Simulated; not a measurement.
Species: Lv. Configuration: [Rn] 5f14 6d10 7s2 7p4 (a chosen configuration; the ground configuration is not known). Method: Dirac Kohn-Sham, PBE, spin-unpolarised, spherical densities, point nucleus; open shells are shared between the two j in proportion to 2j + 1; computed with a radial shooting solver on a logarithmic mesh with Libxc functionals.

Radial electron density D(r) = 4 pi r^2 rho(r):

| r (bohr) | D(r) (e/bohr) |
|---|---|
| 0.0005966 | 64.98 |
| 0.0007058 | 75.67 |
| 0.0008282 | 87.11 |
| 0.0009719 | 99.76 |
| 0.001141 | 113.6 |
| 0.001338 | 128.4 |
| 0.001571 | 144.0 |
| 0.001858 | 160.8 |
| 0.00218 | 176.5 |
| 0.002559 | 191.4 |
| 0.003003 | 204.5 |
| 0.003524 | 214.8 |
| 0.004135 | 221.4 |
| 0.004892 | 223.5 |
| 0.00574 | 220.6 |
| 0.006736 | 213.3 |
| 0.007905 | 202.9 |
| 0.009277 | 191.7 |
| 0.01089 | 183.0 |
| 0.01288 | 180.0 |
| 0.01511 | 185.3 |
| 0.01774 | 198.4 |
| 0.02081 | 215.8 |
| 0.02442 | 230.9 |
| 0.02889 | 236.8 |
| 0.0339 | 229.5 |
| 0.03979 | 213.4 |
| 0.04669 | 199.6 |
| 0.05479 | 199.9 |
| 0.0643 | 216.7 |
| 0.07606 | 238.1 |
| 0.08926 | 241.1 |
| 0.1047 | 218.5 |
| 0.1229 | 186.3 |
| 0.1442 | 171.4 |
| 0.1693 | 181.4 |
| 0.2002 | 192.2 |
| 0.235 | 173.8 |
| 0.2758 | 131.0 |
| 0.3236 | 93.82 |
| 0.3798 | 81.29 |
| 0.4492 | 82.88 |
| 0.5272 | 78.27 |
| 0.6186 | 63.51 |
| 0.726 | 46.82 |
| 0.852 | 34.40 |
| 0.9998 | 26.23 |
| 1.183 | 19.83 |
| 1.388 | 14.63 |
| 1.629 | 10.25 |
| 1.911 | 6.829 |
| 2.243 | 4.375 |
| 2.632 | 2.739 |
| 3.114 | 1.650 |
| 3.654 | 0.9902 |
| 4.288 | 0.5578 |
| 5.032 | 0.2827 |
| 5.905 | 0.1246 |
| 6.929 | 0.04615 |
| 8.197 | 0.01286 |
| 9.619 | 0.002906 |
| 11.29 | 0.0004847 |

D(r) has 5 maxima, at r = 0.00481, 0.0287, 0.0844, 0.199, 0.456 bohr, and minima at 0.0126, 0.0506, 0.145, 0.389 bohr, inside which lie 2.32, 10.44, 30.33, 63.85 electrons.

Time and hardware: the calculation behind this needed 0.27 s of wall time on one thread (processor not recorded).
